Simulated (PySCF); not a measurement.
B(F)(Cl)2(NH3) (BCl2FH3N), SMILES FB(Cl)Cl.N (of its parts, which are bonded in the computed structure), neutral, multiplicity 1. Geometry: PBE-D3(BJ)/def2-SVP. The structure was generated by enumeration; whether it is a known compound was not checked.

Calculation: PySCF with PBE-D3(BJ)/def2-SVP.

Harmonic wavenumbers (cm⁻¹): 131, 206, 226, 296, 338, 367, 504, 672, 717, 829, 947, 1172, 1263, 1538, 1550, 3351, 3473, 3492. Rotational constants (GHz): 3.481, 2.221, 1.926; symmetry number 1.

Problem. Work out the zero-point energy and the ideal-gas rigid-rotor harmonic-oscillator thermochemistry at 298.15 K and 1 atm.

Solution. ZPE = ½ Σ hcν = ½ × 21070 cm⁻¹ = 30.12 kcal/mol. H − E(el) = 34.69 kcal/mol. Entropy in cal/(mol K): translation 40.20, rotation 27.47, vibration 12.35, total 80.02. G − E(el) = 10.83 kcal/mol. Cp = 22.81 cal/(mol K). Modes under 150 cm⁻¹ make the vibrational entropy uncertain.
